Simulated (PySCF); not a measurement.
These compounds are isomers of formula C5H11NO2Si.

A. `C/C(=N/[SiH3])[C@@H](C)OC=O`
B. `O=C(/C=N/[SiH2]OCC)C`
C. SMILES C/C(=N\[SiH3])[C@H](C)OC=O

Spectrum 1. 1H NMR (400 MHz, computed): δ 8.08 (s, 1H), 5.10 (s, 3H), 5.01 (q, 1H), 2.33 (s, 3H), 1.41 (d, 3H). 13C{1H} NMR (computed): δ 187.4 (C), 165.4 (CH), 76.5 (CH), 31.5 (CH3), 19.0 (CH3).

Spectrum 2. 1H NMR (400 MHz, computed): δ 8.32 (s, 1H), 5.85 (q, 1H), 5.10 (s, 3H), 2.12 (s, 3H), 1.56 (d, 3H). 13C{1H} NMR (computed): δ 189.0 (C), 166.3 (CH), 77.7 (CH), 25.1 (CH3), 20.7 (CH3).

Spectrum 3. 1H NMR (400 MHz, computed): δ 8.15 (s, 1H), 5.36 (s, 2H), 4.28 (q, 2H), 2.42 (s, 3H), 1.35 (t, 3H). 13C{1H} NMR (computed): δ 205.2 (C), 171.6 (CH), 62.2 (CH2), 26.7 (CH3), 20.6 (CH3).

Isolated molecule, relativity neglected, one computed conformer, fast rotation and ring inversion assumed for equivalent nuclei. GFN2-xTB structure; NMR shieldings at PBE0/pcSseg-1/GIAO; PySCF 2.14.0 with density-fitted response routines.

δ = σ(ref) − σ, references computed at the same level: 1H (σ = 31.72 ppm), 13C (σ = 186.93 ppm) against TMS. Where no couplings were computed, multiplicities follow the n + 1 count of equivalent neighbours, and m marks all less simple cases (inequivalent or close neighbours, rings, F or P nearby). Shifts are as computed. Against solution values, carbons near 30 ppm lie about +3 ppm off and those near 130 ppm about +5 ppm. Of 1211 compounds with measured shifts, 218 miss one by over three times the rms of a fit or turn the order of signals round; such compounds aren't used in these exercises.

Question: Which spectrum belongs to which compound?

Answer: 1–A, 2–C, 3–B.

- Spectrum 1 (A): 5 13C signals; δC 165.4 is an ester carbonyl carbon; δC 76.5 is an sp3 CH bonded to O.
- Spectrum 2 (C): 5 13C signals; δC 166.3 is an ester carbonyl carbon; δC 77.7 is an sp3 CH bonded to O.
- Spectrum 3 (B): 5 13C signals; δC 205.2 is a ketone carbonyl carbon; δC 62.2 is an sp3 CH2 bonded to O.

Run times: 3 timed runs behind this (PBE0/pcSseg-1 NMR shielding; inputs of 20 atoms) took 36 s to 1.8 min of wall time each, on one thread of Arm Neoverse N1 or Arm Neoverse V2. The hosts were shared with other jobs.
